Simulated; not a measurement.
Li, 3 electrons, occupied as [He] 2s1.

Method: non-relativistic Kohn-Sham, r2SCAN, spin-polarised, spherical densities, point nucleus; open shells are filled with parallel spins first; meta-GGA in the generalised Kohn-Sham scheme; computed with a radial shooting solver on a logarithmic mesh with Libxc functionals.

Energy parts (eV):
total: -203.537
kinetic: 202.452
electron-nucleus: -466.794
Hartree: 110.478
exchange-correlation: -49.673

Orbitals (lengths in bohr, moments of r in powers of bohr; <r^-3> diverges for s and p1/2; r(max) is where P^2 peaks):
orbital  occ.  eigenvalue (eV)  r(max)  <r^-3>     <r>   <r^2>
1s up       1         -53.2823  0.3611       -  0.5766  0.4559
1s down     1         -53.1176  0.3619       -  0.5792  0.4598
2s up       1          -3.2651   3.077       -   3.806   17.07

The highest occupied level is 2s up at -3.265 eV. Virial ratio -V/T = 2.00536.

The run behind this took 0.09 s (wall time) on one thread (processor not recorded).
